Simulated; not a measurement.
Values are calculated unless marked as measured or tabulated.
Species: Ac38+. Configuration: [Kr] 4d10 4f5 (the NIST ground configuration).

Code: a radial shooting solver on a logarithmic mesh with Libxc functionals. Model: scalar-relativistic Kohn-Sham, SCAN, spin-polarised, spherical densities, finite nucleus; open shells are filled with parallel spins first (spin-orbit coupling, left out, can overturn this in heavy ions); meta-GGA in the generalised Kohn-Sham scheme; Fermi nuclear charge, rms radius 5.6697 fm.

Energy parts (eV):
part                       energy
total                  -676920.94
kinetic                 788344.88
electron-nucleus      -1627837.52
Hartree                 173092.16
exchange-correlation    -10520.46

Orbitals (lengths in bohr, moments of r in powers of bohr):
orbital,occ.,eigenvalue (eV),<r^2>
1s up,1,-108591.3,0.0002873
1s down,1,-108591.3,0.0002873
2s up,1,-21286.71,0.004307
2s down,1,-21286.16,0.004306
2p up,3,-18116.77,0.003790
2p down,3,-18116.29,0.003789
3s up,1,-6418.739,0.02737
3s down,1,-6410.128,0.02731
3p up,3,-5524.765,0.02894
3p down,3,-5515.247,0.02886
3d up,5,-4711.103,0.02403
3d down,5,-4703.280,0.02394
4s up,1,-2587.703,0.1181
4s down,1,-2574.159,0.1186
4p up,3,-2276.520,0.1323
4p down,3,-2263.861,0.1329
4d up,5,-1957.912,0.1369
4d down,5,-1944.771,0.1377
4f up,5,-1639.568,0.1210

The highest occupied level is 4f up at -1639.6 eV. For comparison, the ionisation energy in NIST's Atomic Spectra Database is 1680 eV (theoretical). In exact Kohn-Sham theory the highest level is minus the ionisation energy, but local and semilocal functionals leave it too shallow, through self-interaction and a potential that decays too fast; potentials with the right tail come closer. The density falls to 0.001 e/bohr^3 at r = 1.02 bohr. Spin moment in Bohr magnetons: 5. The spin density at the nucleus is -96.0 e/bohr^3 (1s 0.0, 2s -27.8, 3s -237.3, 4s 169.1).

Empty levels of this run are not shown, since the potential may be unsettled where no density lies.

The calculation behind this needed 0.18 s of wall time on one thread (processor not recorded).
